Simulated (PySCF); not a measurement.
C₃H₅ClO₂Si (charge +1 and doublet state).
SMILES with atom numbers: `[Cl:1][C+:2]1[CH:3][O:4][SiH2:5][O:6][CH2:7]1` (hydrogens: H8 on C3; H9, H10 on Si5; H11, H12 on C7)

Geometry (GFN2-xTB, Å), atoms numbered from 1 in this order:
```
atom  x, y, z in Å
Cl1   -2.918   -0.374    0.084
C2    -1.246   -0.212    0.023
C3    -0.473   -1.320   -0.328
O4     0.799   -1.318   -0.411
Si5    1.813    0.038   -0.109
O6     0.732    1.183    0.283
C7    -0.658    1.119    0.344
H8    -0.965   -2.267   -0.551
H9     2.394    0.259   -1.420
H10    2.564   -0.415    1.045
H11   -1.069    1.879   -0.341
H12   -0.971    1.428    1.356
```

Theory: UKS B3LYP, pcH-1 on C Cl H O Si, non-relativistic, mean-field spin-orbit, GIAO in PySCF 2.14.0. Geometry: GFN2-xTB; no solvent, vibrations or thermal averaging. Couplings are sensitive to structure, and on GFN2-xTB geometries they can be far from those on DFT ones, by a factor of two or more for some ions and for spin on atoms past the first row. No stability test was run, so a lower SCF solution isn't excluded.

(1) Break the g tensor into its mass correction, gauge correction and orbital-Zeeman/spin–orbit terms.

(2) What are the electron Larmor frequencies g μB B/h along the three axes at 3350 mT?

(3) What effective moment and Curie constant follow for a powder?

(4) In a frozen sample, at which fields do the three g values resonate at 9.5, 34, 94 and 263 GHz (hyperfine left aside), and which band first spreads them over more than twice a line width of 0.5 mT?

Results:

(1) 
```tsv
Δg (ppt)	1	2	3
relativistic mass correction	-0.22	-0.22	-0.22
gauge correction	-0.01	0.04	0.04
orbital Zeeman/spin–orbit	-0.27	8.56	13.08
total	-0.50	8.38	12.90
```

So g = 2.00182, 2.01070, 2.01522 and g_iso = 2.00924; the tensor is rhombic: the two nearest values differ by 34 % of g3 − g1. Axes: g3 points within 1° of the C3–O4 bond.

(2) 93.8600, 94.2764, 94.4883 GHz for g1, g2 and g3, a range of 628.4 MHz.

(3) With the mean of g² = 4.0371 and S(S+1) = 0.75: μ_eff = √(⟨g²⟩S(S+1)) = 1.740 μB and χT = 0.12505·⟨g²⟩·S(S+1) = 0.379 cm³ K/mol (cgs; spin-Hamiltonian part alone).

(4) 
```
band    GHz  B(g3) mT  B(g2) mT  B(g1) mT  spread mT
   X    9.5    336.81    337.57    339.07       2.25
   Q   34.0   1205.44   1208.15   1213.51       8.07
   W   94.0   3332.69   3340.18   3355.00      22.31
   J  263.0   9324.43   9345.39   9386.86      62.42
```

The spread grows in proportion to the frequency. X band is the first where it exceeds 1.0 mT.

The Mulliken spin populations are largest on C2 (+0.41), O4 (+0.20), C3 (+0.20) and Cl1 (+0.17). Four atoms exceed +0.15.

The HOMO–LUMO gaps are 6.05 eV among the α and 2.94 eV among the β orbitals.

The SMILES draws the unpaired electron on C3; the largest computed Mulliken spin population is on C2 (0.41 against 0.20).

Cost: the PySCF run behind this (12 atoms in its input) took 75 s of wall time on one thread of Arm Neoverse V1, with a peak memory of 0.93 GiB. The host was shared with other jobs.
